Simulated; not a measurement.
Harmonic frequencies (cm⁻¹) at PBE0-D4/def2-TZVP from the program: 24, 114, 155, 175, 263, 283, 412, 519, 650, 710, 729, 767, 778, 849, 912, 942, 972, 976, 984, 1114, 1157, 1350, 1404, 1456, 1475, 2198, 2234, 3054, 3059, 3117, 3141, 3157, 3818.

Each molecule was computed in one conformer, which needn't be the lowest.

Q: Which molecule is it?
A. `CO[SiH2]SC`
B. `CSC[SiH2]O`
C. `[SiH3]OCCS`
D. `CO[SiH2]CS`

A: B.

Wall times of runs on species here: PBE0-D4/def2-TZVP vibrational analysis (4 runs), 2.5 to 4.7 min each. They ran on 2 to 4 threads of AMD EPYC 7R13 (where recorded), plus one NVIDIA H100 GPU for one of the runs. Some shared hosts and GPUs; development build.
